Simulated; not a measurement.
Relaxation of a periodic cell of 23 atoms, ZrC18Cl4 (surface graphene monolayer, adsorbate ZrCl4), to a largest force component of 0.03 eV/Å in at most 60 steps.

These are results of DFT PBE, scalar-relativistic, plane waves, PAW, not measurements. Settings: PAW set soft_1, cutoff 420 eV, k mesh 2x2x1, fermi-dirac smearing 0.05 eV, no spin polarisation.

```xyz
23
Lattice="7.3980 0.0000 0.0000 -3.6990 6.4069 0.0000 0.0000 0.0000 14.0000" Properties=species:S:1:pos:R:3
C 0.000 0.000 1.000
C 1.233 0.712 1.000
C -1.233 2.136 1.000
C 0.000 2.847 1.000
C -2.466 4.271 1.000
C -1.233 4.983 1.000
C 2.466 0.000 1.000
C 3.699 0.712 1.000
C 1.233 2.136 1.000
C 2.466 2.847 1.000
C 0.000 4.271 1.000
C 1.233 4.983 1.000
C 4.932 0.000 1.000
C 6.165 0.712 1.000
C 3.699 2.136 1.000
C 4.932 2.847 1.000
C 2.466 4.271 1.000
C 3.699 4.983 1.000
Zr 0.411 1.186 3.390
Cl 2.877 -0.237 2.760
Cl 2.325 0.111 4.366
Cl 0.384 3.382 4.366
Cl 0.411 1.186 5.920
```

Task: Where does it end, and by what steps?

Result: The forces met the threshold. The force dipped under the threshold on the way, but the program's further checks kept it going. Limits of this set-up: coarse k mesh, slab without dipole correction, no dispersion correction for a molecule that may bind weakly. After 26 steps the energy has fallen by 13.725 eV; Cl21 moved furthest, 3.65 Å. The start is strongly strained (largest force component 13 eV/Å), so its close contacts needn't be bonds. Parted: C1–Zr19 (2.70 → 5.53 Å), C2–Zr19 (2.57 → 5.31 Å), C7–Cl20 (1.82 → 4.14 Å), C9–Zr19 (2.70 → 5.39 Å), Cl20–Cl21 (1.73 → 3.80 Å).

| step | energy less start (eV) | largest force component (eV/Å) | accepted |
| --- | --- | --- | --- |
| 0 | 0.0000 | 13.295 | yes |
| 1 | -2.8744 | 6.720 | yes |
| 2 | -4.5741 | 3.480 | yes |
| 3 | -5.7702 | 2.203 | yes |
| 4 | -6.7670 | 2.056 | yes |
| 5 | -7.7399 | 1.938 | yes |
| 6 | -8.7105 | 1.783 | yes |
| 7 | -9.6224 | 1.606 | yes |
| 8 | -10.4473 | 1.347 | yes |
| 9 | -11.2192 | 1.394 | yes |
| 10 | -11.8200 | 1.047 | yes |
| 11 | -12.3532 | 0.909 | yes |
| 12 | -12.8201 | 0.683 | yes |
| 13 | -13.1580 | 0.467 | yes |
| 14 | -13.3943 | 0.314 | yes |
| 15 | -13.5504 | 0.189 | yes |
| 16 | -13.6426 | 0.105 | yes |
| 17 | -13.6937 | 0.068 | yes |
| 18 | -13.7122 | 0.073 | yes |
| 19 | -13.7084 | 0.314 | no |
| 20 | -13.7181 | 0.053 | yes |
| 21 | -13.7224 | 0.017 | yes |
| 22 | -13.7224 | 0.017 | yes |
| 23 | -13.7246 | 0.044 | yes |
| 24 | -13.7251 | 0.060 | yes |
| 25 | -13.7254 | 0.020 | yes |
| 26 | -13.7254 | 0.020 | yes |

```xyz
23
Lattice="7.3980 0.0000 0.0000 -3.6990 6.4069 0.0000 0.0000 0.0000 14.0000" Properties=species:S:1:pos:R:3
C 0.035 0.003 0.537
C 1.260 0.710 0.536
C -1.204 2.133 0.536
C 0.035 2.848 0.536
C -2.440 4.276 0.536
C -1.204 4.989 0.536
C 2.495 -0.003 0.536
C 3.733 0.712 0.536
C 1.260 2.140 0.536
C 2.495 2.854 0.536
C 0.035 4.274 0.536
C 1.260 4.981 0.537
C 4.958 0.005 0.537
C 6.194 0.718 0.537
C 3.733 2.139 0.536
C 4.958 2.846 0.537
C 2.495 4.268 0.537
C 3.734 4.983 0.537
Zr 1.171 1.122 5.829
Cl 1.945 -0.688 4.581
Cl 2.347 1.230 7.838
Cl 1.507 3.094 4.634
Cl -1.102 0.843 6.266
```

Whether the end is a true minimum wasn't checked by a vibrational analysis.

Run time: 3 min on 2 threads of Arm Neoverse V1 (shared host), peak memory 1 GiB.
